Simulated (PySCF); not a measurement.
Order these species by their calculated properties.

Each SMILES stands for a single optimised conformer of the isolated species, non-relativistic unless stated. Electronic properties by PySCF.

The conformers computed, where there is a choice (atom-mapped SMILES and torsion angles):
- `[CH3:1][C:2](=[O:3])[c:4]1[cH:5][cH:6][c:7]([OH:8])[o:9]1`: C1–C2–C4–C5 180°, H–O8–C7–C6 180°
- `[OH:1][C@H:2]([CH2:3][F:4])[CH:5]([F:6])[F:7]`: O1–C2–C3–F4 66°, O1–C2–C5–F6 81°, H–O1–C2–C3 -48°
- `[CH:1]#[C:2][CH2:3][n:4]1[n:5][cH:6][c:7]([SiH3:8])[n:9]1`: C2–C3–N4–N5 -86°
- `[CH:1]#[C:2][C@@H:3]1[CH:4]=[C:5]1[C:6]([Cl:7])([Cl:8])[Cl:9]`: C4–C5–C6–Cl7 -125°
- `[CH:1]#[C:2][CH2:3][SiH2:4][CH3:5]`: C2–C3–Si4–C5 59°
- `[O:1]=[CH:2][CH2:3][C:4](=[O:5])[O:6][C:7]1=[CH:8][CH2:9]1`: O1–C2–C3–C4 123°, C2–C3–C4–O5 66°, C3–C4–O6–C7 178°, C4–O6–C7–C8 2°
- `[SiH3:1][CH2:2][CH2:3][SiH2:4][CH2:5][Cl:6]`: Si1–C2–C3–Si4 72°, C2–C3–Si4–C5 172°, C3–Si4–C5–Cl6 63°
- `[CH2:1]=[CH:2][Si:3]1([OH:4])[SiH2:5][SiH2:6][SiH2:7]1`: C1–C2–Si3–O4 178°, H–O4–Si3–C2 45°
- `[CH2:1]=[CH:2][CH2:3][Si@H:4]([NH2:5])[SiH3:6]`: C1–C2–C3–Si4 -108°, C2–C3–Si4–N5 53°, H–N5–Si4–C3 36°, H–N5–Si4–C3 179°
- `[CH:1]#[C:2]/[CH:3]=[CH:4]\[O:5][CH2:6][O:7][CH:8]=[O:9]`: C3–C4–O5–C6 -169°, C4–O5–C6–O7 70°, O5–C6–O7–C8 99°, C6–O7–C8–O9 5°
- `[CH3:1][S@:2](=[O:3])[c:4]1[cH:5][cH:6][c:7]([OH:8])[o:9]1`: C1–S2–C4–C5 104°, H–O8–C7–C6 178°
- `[CH2:1]=[CH:2][P:3]([CH3:4])[CH2:5][C:6]#[N:7]`: C1–C2–P3–C4 31°, C2–P3–C5–C6 -50°

The conformers of `CN1[SiH2]CC[SiH2]1` aren't listed.

(1) Rank by electronic spatial extent ⟨r²⟩ about the centre of nuclear charge, highest first (PBE0/def2-SVPD at GFN2-xTB geometries).
A. `CC(=O)c1ccc(O)o1`
B. `O[C@H](CF)C(F)F`
C. `C#CCn1ncc([SiH3])n1`
D. `C1=C([C@@H]1C#C)C(Cl)(Cl)Cl`
E. `[SiH2](CC#C)C`

(2) By how much do the two ends of that ranking differ?

(3) Rank by smallest rotational constant, lowest first (GFN2-xTB).
A. `O[C@H](CF)C(F)F`
B. `C1=C(OC(=O)CC=O)C1`
C. `CC(=O)c1ccc(O)o1`
D. `C=CC[Si@H](N)[SiH3]`
E. `O[Si]1([SiH2][SiH2][SiH2]1)C=C`
F. `[SiH3]CC[SiH2]CCl`

(4) Rank by lowest singlet excitation, lowest first (TDDFT PBE0/def2-SVPD at GFN2-xTB geometries).
A. `C#CCN1N=CC([SiH3])=N1`
B. `c1cc([S@@](=O)C)oc1O`
C. `[SiH3]CC[SiH2]CCl`
D. `C#C/C=C\OCOC=O`
E. `C#CC[SiH2]C`
F. `C1(C(Cl)(Cl)Cl)=C[C@H]1C#C`

(5) Rank by dipole moment, lowest first (PBE0/def2-SVPD at GFN2-xTB geometries).
A. `C#CCn1ncc([SiH3])n1`
B. `N[Si@@H](CC=C)[SiH3]`
C. `C[S@](=O)c1ccc(O)o1`
D. `O[C@H](CF)C(F)F`
E. `O=CCC(=O)OC1=CC1`
F. `C#C/C=C\OCOC=O`

(6) Rank by lowest triplet excitation (Tamm–Dancoff), lowest first (TDA PBE0/def2-SVPD at GFN2-xTB geometries).
A. `C#C[C@@H]1C=C1C(Cl)(Cl)Cl`
B. `C#C/C=C\OCOC=O`
C. `[SiH3]CC[SiH2]CCl`
D. `C#CCn1ncc([SiH3])n1`
E. `CN1[SiH2]CC[SiH2]1`
F. `O=CCC(=O)OC1=CC1`

(7) By how much do the two ends of that ranking differ?

(8) Rank by HOMO energy, lowest first (PBE0/def2-SVPD at GFN2-xTB geometries).
A. `CC#CC#CC(Cl)(Cl)Cl`
B. `[SiH3]CC[SiH2]CCl`
C. `O[C@H](CF)C(F)F`
D. `C=CP(C)CC#N`

(9) Give the two extremes of that set in hartree.

Results:

(1) D (1844 bohr²), C (1707 bohr²), A (1234 bohr²), B (779 bohr²), E (670 bohr²).

(2) By 1174 bohr², between `C#C[C@@H]1C=C1C(Cl)(Cl)Cl` and `C#CC[SiH2]C`.

(3) F (0.652 GHz), B (0.748 GHz), E (0.819 GHz), C (0.886 GHz), D (1.148 GHz), A (1.517 GHz).

(4) F (4.81 eV), B (5.10 eV), D (5.47 eV), A (6.21 eV), E (6.52 eV), C (6.67 eV).

(5) A (0.49 D), D (0.91 D), B (1.14 D), E (1.92 D), F (2.84 D), C (3.86 D).

(6) B (3.34 eV), F (3.62 eV), A (3.86 eV), D (4.87 eV), E (5.43 eV), C (5.99 eV).

(7) By 2.65 eV, between `[SiH3]CC[SiH2]CCl` and `C#C/C=C\OCOC=O`.

(8) C (-8.77 eV), B (-7.98 eV), A (-7.63 eV), D (-6.98 eV).

(9) `O[C@H](CF)C(F)F`: -0.322 Eh; `C=CP(C)CC#N`: -0.257 Eh.

Run times: 14 timed runs behind this (TDDFT PBE0/def2-SVPD; inputs of 12 to 17 atoms) took 27 s to 2.6 min of wall time each (median 63 s), on one thread of various Arm Neoverse and Intel Xeon processors (where recorded). Some hosts were shared with other jobs.
